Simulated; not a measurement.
Trial structure: Al(Me)2(OSiH3) (intended: SMILES [CH3][Al]([CH3])[O][SiH3]), torsions set: C2-Al1-C6-H7 = 180 deg, C6-Al1-C2-H3 = -60 deg.

```xyz
14

Al     0.1079     0.4955     0.2836
C      1.6259     1.6519    -0.2894
H      1.3003     2.6634    -0.5539
H      2.1364     1.2444    -1.1647
H      2.3729     1.7701     0.5014
C     -1.1344     0.7867     1.8148
H     -1.8697    -0.0215     1.8795
H     -1.6939     1.7216     1.7312
H     -0.6123     0.8321     2.7732
O     -0.1693    -0.9037    -0.6200
Si    -0.4580    -2.2829    -1.4282
H     -1.6735    -2.8759    -0.8633
H      0.7061    -3.1491    -1.2275
H     -0.6383    -1.9323    -2.8371
```
Charge 0, spin multiplicity 1.

Method: B3LYP (VWN5)/def2-TZVP, restricted.

After 6 energy evaluations the energy has fallen by 1.87 kcal/mol and the intended bonds are there. The end point (C1): probably a shallow saddle point (36i cm⁻¹, 17i cm⁻¹; another run reaches a lower structure with the same bonds). The set torsions now read 179, -58°.

Final geometry:
```xyz
14

Al     0.1044     0.4763     0.2843
C      1.5713     1.6592    -0.2338
H      1.2056     2.6654    -0.4634
H      2.1156     1.2948    -1.1073
H      2.2908     1.7746     0.5836
C     -1.0818     0.8351     1.7960
H     -1.8469     0.0664     1.9227
H     -1.5909     1.7973     1.6788
H     -0.5166     0.9004     2.7316
O     -0.1468    -0.9359    -0.6250
Si    -0.4534    -2.3045    -1.4443
H     -1.6817    -2.9643    -0.9325
H      0.6794    -3.2539    -1.3048
H     -0.6487    -2.0106    -2.8864
```

Bonds are judged by distance (1.2 times the sum of covalent radii, 1.32 for bridging hydrogen, 1.5 where pieces are held stiffly; atoms across a flat four-ring of two O, N, S or halogen bridges, and doubly bridged s-block atoms, are not joined).
